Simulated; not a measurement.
Reactions of GeH$_{8}$SSi$_{2}$ (`[SiH3][SiH2][S][GeH3]`).

Isolated molecules relaxed with PBE0-D4/def2-TZVP; ΔE leaves out vibrations. CCSD(T)/CBS adds triple-zeta CCSD(T) − MP2 to the extrapolated MP2 energy (def2 sets, frozen cores). This one scheme is used for every species. DFT in def2-TZVPP. B3LYP here is the variant with VWN-RPA as its local correlation; programs differ in this. def2 core potentials past Kr. For Ge, Sn outer-core shells are correlated without core-valence functions, which leaves a few kJ/mol of doubt a bond. Scalar relativity is left out up to krypton. One conformer a species, not always the lowest.

```
                                                                                    reaction  CCSD/CBS(def2) (eV)  B3LYP-D4 (eV)  CCSD(T)/CBS(def2) (eV)
                   `[SiH3][SiH2][S][GeH3]` + `CC(O)=S` → `CC(=S)[O][GeH3]` + `[SiH3][SiH2]S`                 0.56           0.56                    0.57
                `[SiH3][SiH2][S][GeH3]` + `C=C(O)F` → `O/C(F)=[CH]\[GeH3]` + `[SiH3][SiH2]S`                 0.57           0.62                    0.58
                   `[SiH3][SiH2][S][GeH3]` + `COB(O)S` → `COB(S)O[SiH3]` + `[SiH3][S][GeH3]`                -0.90          -0.87                   -0.86
`[SiH3][SiH2][S][GeH3]` + `[OH][Sn][O][SiH3]` → `[SiH3][O][Sn][O][SiH3]` + `[SiH3][S][GeH3]`                -1.10          -1.05                   -1.05
           `[SiH3][SiH2][S][GeH3]` + `C=C[SiH2]O` → `C=C([SiH3])[SiH2]O` + `[SiH3][S][GeH3]`                -0.02           0.00                   -0.02
                          `[SiH3][SiH2][S][GeH3]` + CH₃NH₂ → `C[NH][GeH3]` + `[SiH3][SiH2]S`                 0.55           0.58                    0.56
                       `[SiH3][SiH2][S][GeH3]` + `OCBCl` → `ClBC[O][GeH3]` + `[SiH3][SiH2]S`                 0.39           0.40                    0.41
 `[SiH3][SiH2][S][GeH3]` + `[CH2]1[NH][AlH]1` → `[SiH3][SiH2][N]1[CH2][AlH]1` + `[SH][GeH3]`                -0.05          -0.07                   -0.03
     `[SiH3][SiH2][S][GeH3]` + `[CH3][AlH][OH]` → `[CH3][AlH][O][SiH2][SiH3]` + `[SH][GeH3]`                -0.42          -0.44                   -0.37
                `[SiH3][SiH2][S][GeH3]` + `O[SiH2]S` → `O[SiH2]S[SiH2][SiH3]` + `[SH][GeH3]`                 0.04           0.03                    0.04
```

Largest T1 diagnostic: 0.017, for `CC(O)=S`.

Wall times of runs on species here (6 to 14 atoms): PBE0-D4/def2-TZVPP single point (24 runs), 1.1 to 17 s each on 2 to 4 threads, plus one NVIDIA H100 GPU for 2 of the runs; B3LYP-D4/def2-TZVPP single point (24 runs), 1.5 to 24 s each on 2 to 4 threads, plus one NVIDIA H100 GPU for 2 of the runs; CCSD(T)/def2-TZVPP single point (24 runs), 7 s to 18 min each on 2 to 4 threads, plus one NVIDIA H100 GPU for 3 of the runs; PBE0-D4/def2-TZVP vibrational analysis (16 runs), 25 s to 4.5 min each on 2 to 4 threads, plus one NVIDIA H100 GPU for one of the runs. They ran on various AMD EPYC, Arm Neoverse and Intel Xeon processors (where recorded). Some hosts and some GPUs were shared, and the program was a development build.
